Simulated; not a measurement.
The gradient vanishes at this geometry of GeH5Si2 (charge +1).

```xyz
8

Ge     0.4798     1.3232    -1.7944
Si    -1.2075     0.2661    -0.2860
Si     1.2602    -0.1203     0.0889
H     -1.9359    -0.9547    -0.7331
H     -0.2114    -0.5821     0.7915
H     -1.8466     1.0814     0.7853
H      1.6847    -1.5213    -0.1900
H      1.7766     0.5077     1.3378
```
Charge +1, spin multiplicity 1.

Q: Is this stationary point a minimum or a saddle point for PBE/def2-TZVP, restricted as run? Give the evidence from the Hessian.

A: Minimum. Vibrational wavenumbers (cm⁻¹): 186, 241, 261, 280, 325, 346, 384, 641, 652, 820, 820, 823, 1348, 1432, 2171, 2172, 2210, 2214.
